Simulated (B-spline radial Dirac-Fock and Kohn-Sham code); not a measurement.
## Scattering functions of Re³⁶⁺

System: Re³⁶⁺ in the configuration 1s2 2s2 2p6 3s2 3p6 3d10 4s2 4p6 4d3.

The computed values come from a B-spline atomic structure program: configuration-average Dirac-Fock orbitals. f₀ is the Fourier transform of the spherical electron density, S the Waller-Hartree incoherent function, and s = sin θ/λ.

```
s (Å⁻¹)      f₀       S
      0  39.000   0.000
    0.1  38.788   0.192
   0.11  38.744   0.232
   0.14  38.587   0.374
   0.16  38.462   0.486
   0.19  38.246   0.680
   0.23  37.904   0.984
   0.27  37.504   1.336
   0.32  36.927   1.835
   0.38  36.134   2.509
   0.46  34.929   3.507
   0.54  33.591   4.580
   0.65  31.606   6.113
   0.77  29.356   7.789
   0.92  26.585   9.804
   1.09  23.691  11.926
    1.3  20.654  14.295
   1.54  17.931  16.666
   1.84  15.382  19.150
   2.19  13.067  21.505
    2.6  10.770  23.789
    3.1   8.459  26.131
   3.69   6.572  28.393
```

f₀ starts at the number of electrons, 39, and has fallen to half at s ≈ 1.40 Å⁻¹. The sum of ⟨r²⟩ over the electrons is 2.884 bohr².
